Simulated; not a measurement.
Task: Charge is removed step by step from the 7s1/2 level of the radium ion Ra+, starting from [Rn] 7s1. Method: Dirac Kohn-Sham, PBE, spin-unpolarised, spherical densities, point nucleus; computed with a radial shooting solver on a logarithmic mesh with Libxc functionals. At the starting occupation the eigenvalue is -7.697 eV. Estimate the energy to remove one whole electron from this level, the eigenvalue at the end, and how far E(n) bends from a straight line.

Result: Delta-SCF 10.130 eV; final eigenvalue -12.570 eV; the deviation from the straight line is -0.619 eV at 0.5 electron removed, the largest on the grid computed. Slater's transition state (half an electron removed) gives 10.113 eV. Integrating minus the eigenvalue over the occupation (Janak's theorem) gives 10.128 eV. The mean slope of the eigenvalue, de/dn, is 4.87 eV per electron. Ionisation energy of Ra+ in the NIST Atomic Spectra Database: 10.147 eV (measured).

Beside tabulated values, note that spin-unpolarised runs miss the spin-polarisation part of the exchange energy of open shells.

Time and hardware: 5 timed runs behind this needed 0.25 to 0.26 s of wall time each (median 0.25 s), on one thread (processor not recorded).
